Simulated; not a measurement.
Species: a nucleus of charge 102.6 with 102 electrons. Configuration: [Rn] 5f14 7s2.

Method: scalar-relativistic Kohn-Sham, PBEsol, spin-polarised, spherical densities, point nucleus; computed with a radial shooting solver on a logarithmic mesh with Libxc functionals.

Energy parts (hartree):
total: -37155.7116
kinetic: 46425.6739
electron-nucleus: -96591.4491
Hartree: 13580.0728
exchange-correlation: -570.0092

Orbitals (lengths in bohr, moments of r in powers of bohr; r(max) is where P^2 peaks; r(90%) holds 90 % of the orbital's charge):
| orbital | occ. | eigenvalue (hartree) | r(max) | r(90%) |
|---|---|---|---|---|
| 1s | 2 | -5613.332 | 0.006511 | 0.0215 |
| 2s | 2 | -1096.539 | 0.04030 | 0.0756 |
| 2p | 6 | -867.1990 | 0.03585 | 0.0764 |
| 3s | 2 | -286.1360 | 0.1152 | 0.184 |
| 3p | 6 | -224.1068 | 0.1212 | 0.197 |
| 3d | 10 | -179.8769 | 0.09969 | 0.187 |
| 4s | 2 | -77.38939 | 0.2555 | 0.382 |
| 4p | 6 | -57.26663 | 0.2793 | 0.423 |
| 4d | 10 | -40.41295 | 0.2817 | 0.447 |
| 4f | 14 | -23.65130 | 0.2399 | 0.446 |
| 5s | 2 | -18.14459 | 0.5169 | 0.758 |
| 5p | 6 | -11.64280 | 0.5826 | 0.872 |
| 5d | 10 | -5.79773 | 0.6476 | 1.03 |
| 6s | 2 | -2.67659 | 1.079 | 1.68 |
| 6p | 6 | -1.20120 | 1.330 | 2.22 |
| 5f | 14 | -0.50768 | 0.7717 | 1.62 |
| 7s | 2 | -0.30744 | 2.879 | 4.89 |

The highest occupied level is 7s at -8.366 eV. The density falls to 0.001 e/bohr^3 at r = 4.69 bohr. Summed over all electrons, <r^2> = 74.45 bohr^2, which gives a Langevin (diamagnetic) susceptibility term of -59 x 10^-6 cm^3/mol.

Timing: the run behind this took 0.4 s of wall time on one thread (processor not recorded).
